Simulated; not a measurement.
Reaction (ligand exchange at the Al–C bond): `[CH3][SnH2][CH2][AlH2]` + `CCNC` → `CC[N](C)[AlH2]` + `[CH3][SnH2][CH3]`

Gas-phase electronic energies from the program, PBE0-D4/def2-TZVP geometries. CCSD(T)/CBS is the MP2 limit (def2-TZVPP, def2-QZVPP) plus CCSD(T) − MP2 in def2-TZVPP, frozen cores. Functionals use def2-TZVPP. Elements past krypton have def2 core potentials. For Sn outer-core shells are correlated without core-valence functions, which leaves a few kJ/mol of doubt a bond. One conformer a species, not always the lowest.

```csv
level,ΔE (eV)
PBE-D4,-0.80
ωB97X-V,-0.81
SCS-MP2/def2-QZVPP,-0.82
MP2/CBS(def2),-0.80
```

(1) What does CCSD(T)/CBS give? (Best estimate.)

Largest T1 diagnostic among the species: 0.012.

## Answers

(1) The calculation gave: -0.79 eV. The listed levels differ from it by -0.01, -0.02, -0.03, -0.01 eV.

The D4 term adds −0.04 eV with B3LYP and −0.02 eV with PBE0; it sums over pairs of atoms, weighted by their polarisabilities, and B3LYP, whose exchange is more repulsive, gets the larger term. In def2-TZVPP, CCSD(T) changes the Hartree–Fock value by −0.07 eV (the triples alone add −0.01 eV) and MP2 changes it by −0.08 eV.

B3LYP here is the variant with VWN-RPA as its local correlation; programs differ in this.

CCSD(T)/CBS has its own doubt, a few kJ/mol and more with outer-core shells, so smaller differences from it don't rank the levels.

Wall times of runs on species here (11 to 15 atoms): PBE-D4/def2-TZVPP single point (4 runs), 1.1 to 3.1 s each; wB97X-V/def2-TZVPP single point (4 runs), 2.7 to 11 s each; MP2/def2-QZVPP single point (4 runs), 7.5 to 29 s each; CCSD(T)/def2-TZVPP single point (4 runs), 24 s to 8.3 min each. They ran on 4 threads of Arm Neoverse V1 or Intel Xeon 6975P-C (where recorded). Some hosts were shared, so the times are rough. The program was a development build.
